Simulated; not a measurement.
Reactions of CH₄F₂GeO, SMILES `C[O][GeH]([F])[F]`.

Gas-phase electronic energies from the program, PBE0-D4/def2-TZVP geometries. CBS: MP2 limit from def2 TZ/QZ plus the TZ coupled-cluster correction, frozen cores. This one scheme is used for every species. Functionals use def2-TZVPP. B3LYP here is the variant with VWN-RPA as its local correlation; programs differ in this. Open shells (•) are unrestricted, without spin–orbit coupling. For Ge, Se outer-core shells are correlated without core-valence functions, which leaves a few kJ/mol of doubt a bond. Scalar relativity is left out up to krypton. One conformer a species, not always the lowest.

```
                                                                        reaction  ωB97X-V (eV)  B3LYP-D4 (eV)  PBE0-D4 (eV)  CCSD(T)/CBS(def2) (eV)
            `C[O][GeH]([F])[F]` + `N=C(N)O` → `C/N=C(\N)O` + `[OH][GeH]([F])[F]`         -0.37          -0.35         -0.41                   -0.39
`C[O][GeH]([F])[F]` + `F[Si](S)(Cl)Cl` → `CS[Si](F)(Cl)Cl` + `[OH][GeH]([F])[F]`         -0.46          -0.47         -0.52                   -0.51
                      `C[O][GeH]([F])[F]` + `CCO` → `CC[O][GeH]([F])[F]` + CH₃OH          0.07           0.06          0.06                    0.05
                                       `C[O][GeH]([F])[F]` → `C[O][Ge][F]` + H–F          1.20           0.87          1.07                    1.02
                        `C[O][GeH]([F])[F]` + H₂Se → `C[O][GeH]([F])[SeH]` + H–F          0.21           0.13          0.04                    0.08
                                      `C[O][GeH]([F])[F]` → `[F][Ge][F]` + CH₃OH          0.93           0.63          0.84                    0.84
                        `C[O][GeH]([F])[F]` + CH₃SH → `C[O][GeH]([F])[S]C` + H–F          0.29           0.22          0.14                    0.16
                          `C[O][GeH]([F])[F]` + HCl → `C[O][GeH]([F])[Cl]` + H–F          0.06           0.02         -0.05                   -0.02
                                  `C[O][GeH]([F])[F]` → `[F][GeH][F]`• + `C[O]`•          4.28           3.99          4.07                    4.55
                          `C[O][GeH]([F])[F]` + H–F → `[F][GeH]([F])[F]` + CH₃OH         -0.22          -0.20         -0.19                   -0.13
```

Largest T1 diagnostic: 0.019, for `C[O]`•.

Wall-clock times of runs on species here (2 to 13 atoms): PBE0-D4/def2-TZVPP single point (21 runs), 0.15 to 17 s each on 2 to 4 threads, plus one NVIDIA H100 GPU for 2 of the runs; wB97X-V/def2-TZVPP single point (21 runs), 0.4 to 19 s each on 2 to 4 threads, plus one NVIDIA H100 GPU for 2 of the runs; CCSD(T)/def2-TZVPP single point (21 runs), 0.25 s to 5.6 min each on 2 to 4 threads, plus one NVIDIA H100 GPU for 6 of the runs; PBE0-D4/def2-TZVP vibrational analysis (18 runs), 1.2 s to 3.4 min each on 2 to 4 threads, plus one NVIDIA H100 GPU for one of the runs. They ran on various AMD EPYC, Arm Neoverse and Intel Xeon processors (where recorded). Some hosts and some GPUs were shared, and the program was a development build.
